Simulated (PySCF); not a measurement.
PySCF job for CH9ClN2Si2, SMILES N[Si@@]([SiH2]N)(Cl)C, PBE/def2-TZVP. Coordinates come from a r2SCAN-D4/def2-SVP optimisation. The structure was generated by enumeration; whether it is a known compound was not checked. The values are those of a single conformer.

```python
import numpy as np
from pyscf import gto, scf, dft, lo
from pyscf.data import radii
from pyscf.prop.polarizability import rks as pol

mol = gto.M(
    atom='''
    C    -1.42749393   -1.62069193   -0.30854241
    Si   -0.56066104    0.02679036   -0.11878299
    N    -0.92779091    0.97111824   -1.52318649
    Cl   -1.29088015    0.87938112    1.68122739
    Si    1.77582666   -0.08320052    0.06907782
    N     2.55683271   -0.89462163   -1.26650067
    H    -2.51361373   -1.47636931   -0.43464775
    H    -1.27792672   -2.24900000    0.58290627
    H    -1.04600355   -2.16166870   -1.18950823
    H    -0.52269458    1.90088608   -1.60174457
    H    -1.88749832    0.99017159   -1.86283411
    H     2.29442215    1.32004049    0.15622038
    H     2.15191983   -0.82314524    1.31222525
    H     2.34910876   -0.56078645   -2.20473360
    H     2.54660096   -1.91118991   -1.26381236
    ''',
    basis='def2-TZVP',
    charge=0,
    spin=0,
    max_memory=1600,
    verbose=4,
)
mf = dft.RKS(mol, xc='pbe').density_fit(auxbasis='def2-universal-jkfit')
mf.grids.level = 3
mf.conv_tol = 1e-10
mf.max_cycle = 100
mf.kernel()
mf.analyze()

# [left out here: the lines that compute and print the populations, bond orders and multipoles]
```

Log of the run:

```
[...]
MO #245 energy= 6.16352693898964   occ= 0
MO #246 energy= 6.24958951441763   occ= 0
MO #247 energy= 6.35715517498713   occ= 0
MO #248 energy= 6.46418112796227   occ= 0
MO #249 energy= 6.51662165330395   occ= 0
MO #250 energy= 10.5954076039205   occ= 0
MO #251 energy= 10.6116361331125   occ= 0
MO #252 energy= 10.7735684062979   occ= 0
MO #253 energy= 10.8922052608234   occ= 0
MO #254 energy= 11.3873238969302   occ= 0
MO #255 energy= 21.9315272900606   occ= 0
MO #256 energy= 24.8390451600113   occ= 0
MO #257 energy= 31.3615989613444   occ= 0
MO #258 energy= 31.4168525927295   occ= 0
 ** Mulliken pop on meta-lowdin orthogonal AOs  **
 ** Mulliken pop  **
pop of  0 C 1s            1.99985
pop of  0 C 2s            1.08714
pop of  0 C 3s            0.00175
pop of  0 C 4s            0.00250
pop of  0 C 5s            0.00019
pop of  0 C 2px           1.15621
pop of  0 C 2py           1.20265
pop of  0 C 2pz           1.13912
pop of  0 C 3px           0.00256
pop of  0 C 3py           0.00158
pop of  0 C 3pz           0.00187
pop of  0 C 4px           0.00066
pop of  0 C 4py           0.00029
pop of  0 C 4pz           0.00035
pop of  0 C 3dxy          0.00077
pop of  0 C 3dyz          0.00065
pop of  0 C 3dz^2         0.00119
pop of  0 C 3dxz          0.00069
pop of  0 C 3dx2-y2       0.00050
pop of  0 C 4dxy          0.00016
pop of  0 C 4dyz          0.00053
pop of  0 C 4dz^2         0.00021
pop of  0 C 4dxz          0.00009
pop of  0 C 4dx2-y2       0.00056
pop of  0 C 4f-3          0.00007
pop of  0 C 4f-2          0.00008
pop of  0 C 4f-1          0.00103
pop of  0 C 4f+0          0.00002
pop of  0 C 4f+1          0.00029
pop of  0 C 4f+2          0.00013
pop of  0 C 4f+3          0.00071
pop of  1 Si 1s           1.99998
pop of  1 Si 2s           1.99959
pop of  1 Si 3s           1.04328
pop of  1 Si 4s           0.00367
pop of  1 Si 5s           0.00035
pop of  1 Si 2px          1.99980
pop of  1 Si 2py          1.99980
pop of  1 Si 2pz          1.99978
pop of  1 Si 3px          0.85570
pop of  1 Si 3py          0.66654
pop of  1 Si 3pz          0.59443
pop of  1 Si 4px          0.00771
pop of  1 Si 4py          0.00659
pop of  1 Si 4pz          0.01084
pop of  1 Si 5px          0.00085
pop of  1 Si 5py          0.00109
pop of  1 Si 5pz          0.00104
pop of  1 Si 6px          0.00007
pop of  1 Si 6py          0.00017
pop of  1 Si 6pz          0.00012
pop of  1 Si 3dxy         0.00606
pop of  1 Si 3dyz         0.00863
pop of  1 Si 3dz^2        0.01799
pop of  1 Si 3dxz         0.00778
pop of  1 Si 3dx2-y2      0.01080
pop of  1 Si 4dxy         0.00169
pop of  1 Si 4dyz         0.00262
pop of  1 Si 4dz^2        0.00249
pop of  1 Si 4dxz         0.00180
pop of  1 Si 4dx2-y2      0.00169
pop of  1 Si 4f-3         0.00018
pop of  1 Si 4f-2         0.00031
pop of  1 Si 4f-1         0.00112
pop of  1 Si 4f+0         0.00099
pop of  1 Si 4f+1         0.00067
pop of  1 Si 4f+2         0.00053
pop of  1 Si 4f+3         0.00078
pop of  2 N 1s            1.99989
pop of  2 N 2s            1.35202
pop of  2 N 3s            0.00256
pop of  2 N 4s            0.00194
pop of  2 N 5s            0.00013
pop of  2 N 2px           1.34857
pop of  2 N 2py           1.38993
pop of  2 N 2pz           1.56869
pop of  2 N 3px           0.00648
pop of  2 N 3py           0.00590
pop of  2 N 3pz           0.01528
pop of  2 N 4px           0.00082
pop of  2 N 4py           0.00063
pop of  2 N 4pz           0.00118
pop of  2 N 3dxy          0.00055
pop of  2 N 3dyz          0.00179
pop of  2 N 3dz^2         0.00169
pop of  2 N 3dxz          0.00109
pop of  2 N 3dx2-y2       0.00146
pop of  2 N 4dxy          0.00009
pop of  2 N 4dyz          0.00031
pop of  2 N 4dz^2         0.00012
pop of  2 N 4dxz          0.00032
pop of  2 N 4dx2-y2       0.00010
pop of  2 N 4f-3          0.00003
pop of  2 N 4f-2          0.00019
pop of  2 N 4f-1          0.00050
pop of  2 N 4f+0          0.00021
pop of  2 N 4f+1          0.00015
pop of  2 N 4f+2          0.00034
pop of  2 N 4f+3          0.00054
pop of  3 Cl 1s           1.99999
pop of  3 Cl 2s           1.99963
pop of  3 Cl 3s           1.88153
pop of  3 Cl 4s           0.00201
pop of  3 Cl 5s           0.00023
pop of  3 Cl 2px          1.99989
pop of  3 Cl 2py          1.99989
pop of  3 Cl 2pz          1.99988
pop of  3 Cl 3px          1.88798
pop of  3 Cl 3py          1.87378
pop of  3 Cl 3pz          1.67799
pop of  3 Cl 4px          0.00257
pop of  3 Cl 4py          0.00157
pop of  3 Cl 4pz          0.00136
pop of  3 Cl 5px          0.00020
pop of  3 Cl 5py          0.00019
pop of  3 Cl 5pz          0.00066
pop of  3 Cl 6px          0.00021
pop of  3 Cl 6py          0.00012
pop of  3 Cl 6pz          0.00010
pop of  3 Cl 3dxy         0.00125
pop of  3 Cl 3dyz         0.00485
pop of  3 Cl 3dz^2        0.00494
pop of  3 Cl 3dxz         0.00392
pop of  3 Cl 3dx2-y2      0.00100
pop of  3 Cl 4dxy         0.00014
pop of  3 Cl 4dyz         0.00042
pop of  3 Cl 4dz^2        0.00034
pop of  3 Cl 4dxz         0.00038
pop of  3 Cl 4dx2-y2      0.00008
pop of  3 Cl 4f-3         0.00002
pop of  3 Cl 4f-2         0.00024
pop of  3 Cl 4f-1         0.00040
pop of  3 Cl 4f+0         0.00022
pop of  3 Cl 4f+1         0.00031
pop of  3 Cl 4f+2         0.00013
pop of  3 Cl 4f+3         0.00003
pop of  4 Si 1s           1.99998
pop of  4 Si 2s           1.99957
pop of  4 Si 3s           1.08884
pop of  4 Si 4s           0.00301
pop of  4 Si 5s           0.00031
pop of  4 Si 2px          1.99979
pop of  4 Si 2py          1.99978
pop of  4 Si 2pz          1.99978
pop of  4 Si 3px          0.86715
pop of  4 Si 3py          0.82018
pop of  4 Si 3pz          0.69999
pop of  4 Si 4px          0.01114
pop of  4 Si 4py          0.00674
pop of  4 Si 4pz          0.00784
pop of  4 Si 5px          0.00052
pop of  4 Si 5py          0.00064
pop of  4 Si 5pz          0.00099
pop of  4 Si 6px          0.00006
pop of  4 Si 6py          0.00009
pop of  4 Si 6pz          0.00013
pop of  4 Si 3dxy         0.00305
pop of  4 Si 3dyz         0.00879
pop of  4 Si 3dz^2        0.01016
pop of  4 Si 3dxz         0.00763
pop of  4 Si 3dx2-y2      0.01358
pop of  4 Si 4dxy         0.00176
pop of  4 Si 4dyz         0.00134
pop of  4 Si 4dz^2        0.00160
pop of  4 Si 4dxz         0.00164
pop of  4 Si 4dx2-y2      0.00154
pop of  4 Si 4f-3         0.00033
pop of  4 Si 4f-2         0.00021
pop of  4 Si 4f-1         0.00069
pop of  4 Si 4f+0         0.00011
pop of  4 Si 4f+1         0.00077
pop of  4 Si 4f+2         0.00032
pop of  4 Si 4f+3         0.00092
pop of  5 N 1s            1.99989
pop of  5 N 2s            1.35417
pop of  5 N 3s            0.00216
pop of  5 N 4s            0.00184
pop of  5 N 5s            0.00012
pop of  5 N 2px           1.73871
pop of  5 N 2py           1.27462
pop of  5 N 2pz           1.29386
pop of  5 N 3px           0.02777
pop of  5 N 3py           0.00207
pop of  5 N 3pz           0.00124
pop of  5 N 4px           0.00149
pop of  5 N 4py           0.00055
pop of  5 N 4pz           0.00062
pop of  5 N 3dxy          0.00143
pop of  5 N 3dyz          0.00026
pop of  5 N 3dz^2         0.00123
pop of  5 N 3dxz          0.00180
pop of  5 N 3dx2-y2       0.00244
pop of  5 N 4dxy          0.00022
pop of  5 N 4dyz          0.00007
pop of  5 N 4dz^2         0.00025
pop of  5 N 4dxz          0.00019
pop of  5 N 4dx2-y2       0.00016
pop of  5 N 4f-3          0.00044
pop of  5 N 4f-2          0.00009
pop of  5 N 4f-1          0.00055
pop of  5 N 4f+0          0.00023
pop of  5 N 4f+1          0.00028
pop of  5 N 4f+2          0.00009
pop of  5 N 4f+3          0.00015
pop of  6 H 1s            0.85899
pop of  6 H 2s            0.00423
pop of  6 H 3s            0.00241
pop of  6 H 2px           0.00052
pop of  6 H 2py           0.00013
pop of  6 H 2pz           0.00004
pop of  7 H 1s            0.85327
pop of  7 H 2s            0.00375
pop of  7 H 3s            0.00244
pop of  7 H 2px           0.00006
pop of  7 H 2py           0.00025
pop of  7 H 2pz           0.00036
pop of  8 H 1s            0.85866
pop of  8 H 2s            0.00364
pop of  8 H 3s            0.00234
pop of  8 H 2px           0.00012
pop of  8 H 2py           0.00024
pop of  8 H 2pz           0.00036
pop of  9 H 1s            0.75118
pop of  9 H 2s            0.00514
pop of  9 H 3s            0.00395
pop of  9 H 2px           0.00051
pop of  9 H 2py           0.00078
pop of  9 H 2pz           0.00107
pop of  10 H 1s           0.75494
pop of  10 H 2s           0.00539
pop of  10 H 3s           0.00396
pop of  10 H 2px          0.00077
pop of  10 H 2py          0.00044
pop of  10 H 2pz          0.00114
pop of  11 H 1s           1.07900
pop of  11 H 2s           0.00342
pop of  11 H 3s           0.00097
pop of  11 H 2px          0.00047
pop of  11 H 2py          0.00281
pop of  11 H 2pz          0.00013
pop of  12 H 1s           1.07038
pop of  12 H 2s           0.00317
pop of  12 H 3s           0.00055
pop of  12 H 2px          0.00024
pop of  12 H 2py          0.00084
pop of  12 H 2pz          0.00216
pop of  13 H 1s           0.75423
pop of  13 H 2s           0.00520
pop of  13 H 3s           0.00389
pop of  13 H 2px          0.00167
pop of  13 H 2py          0.00026
pop of  13 H 2pz          0.00055
pop of  14 H 1s           0.75393
pop of  14 H 2s           0.00479
pop of  14 H 3s           0.00387
pop of  14 H 2px          0.00177
pop of  14 H 2py          0.00060
pop of  14 H 2pz          0.00018
 [note: PySCF takes these on meta-Lowdin orbitals]
 ** Mulliken atomic charges  **
charge of    0C =     -0.60437
charge of    1Si =      0.74246
charge of    2N =     -0.70353
charge of    3Cl =     -0.34842
charge of    4Si =      0.43902
charge of    5N =     -0.70898
charge of    6H =      0.13369
charge of    7H =      0.13987
charge of    8H =      0.13463
charge of    9H =      0.23736
charge of   10H =      0.23336
charge of   11H =     -0.08680
charge of   12H =     -0.07735
charge of   13H =      0.23420
charge of   14H =      0.23485
Dipole moment(X, Y, Z, Debye): -0.59099, -0.98017, -2.81634
Mulliken charges [-0.4518  0.3922 -0.5682 -0.266   0.1888 -0.5753  0.1333  0.1419  0.1302
  0.2322  0.226  -0.0238 -0.0183  0.2303  0.2286] spin [0. 0. 0. 0. 0. 0. 0. 0. 0. 0. 0. 0. 0. 0. 0.]
lowdin charges [-0.4522 -0.2526 -0.2429  0.1593  0.0786 -0.2792  0.1348  0.1362  0.133
  0.1599  0.1583 -0.0245 -0.0223  0.1567  0.1569] spin [0. 0. 0. 0. 0. 0. 0. 0. 0. 0. 0. 0. 0. 0. 0.]
meta_lowdin charges [-0.6044  0.7425 -0.7035 -0.3484  0.439  -0.709   0.1337  0.1399  0.1346
  0.2374  0.2334 -0.0868 -0.0773  0.2342  0.2349] spin [0. 0. 0. 0. 0. 0. 0. 0. 0. 0. 0. 0. 0. 0. 0.]
IAO charges [-0.7351  0.8553 -0.8251 -0.3674  0.562  -0.8359  0.162   0.1686  0.163
  0.2702  0.2653 -0.1136 -0.1035  0.2669  0.2672] spin [0. 0. 0. 0. 0. 0. 0. 0. 0. 0. 0. 0. 0. 0. 0.]
bond order C1-Si2: Mayer 0.982, Wiberg (Lowdin) 1.211
bond order Si2-N3: Mayer 1.172, Wiberg (Lowdin) 1.534
bond order Si2-Cl4: Mayer 1.101, Wiberg (Lowdin) 1.679
bond order Si2-Si5: Mayer 0.897, Wiberg (Lowdin) 1.013
bond order Si5-N6: Mayer 1.137, Wiberg (Lowdin) 1.539
bond order C1-H7: Mayer 0.941, Wiberg (Lowdin) 0.893
bond order C1-H8: Mayer 0.946, Wiberg (Lowdin) 0.897
bond order C1-H9: Mayer 0.939, Wiberg (Lowdin) 0.896
bond order N3-H10: Mayer 0.918, Wiberg (Lowdin) 0.949
bond order N3-H11: Mayer 0.912, Wiberg (Lowdin) 0.945
bond order Si5-H12: Mayer 0.926, Wiberg (Lowdin) 0.920
bond order Si5-H13: Mayer 0.941, Wiberg (Lowdin) 0.923
bond order N6-H14: Mayer 0.917, Wiberg (Lowdin) 0.955
bond order Si5-H15: Mayer 0.023, Wiberg (Lowdin) 0.101
bond order N6-H15: Mayer 0.918, Wiberg (Lowdin) 0.955
dipole / D [-0.591  -0.9802 -2.8163] traceless quadrupole (Buckingham) / D A [[-5.4447 -1.8178  3.4949]
 [-1.8178  6.2525 -3.385 ]
 [ 3.4949 -3.385  -0.8078]]
ESP charges [-0.4514  0.3979 -0.9121 -0.2588  0.4364 -0.8947  0.1576  0.1174  0.1205
  0.3628  0.3816 -0.0865 -0.0897  0.3614  0.3576]
Isotropic polarizability 97.5603046399
Polarizability anisotropy 14.7136901947
 [note: both in bohr^3; PySCF takes this anisotropy from the diagonal elements only, so it depends on the orientation; with the off-diagonal elements (xy -2.31, xz -5.73, yz 5.00) the true anisotropy is larger]
```

The calculation finished and met its thresholds.
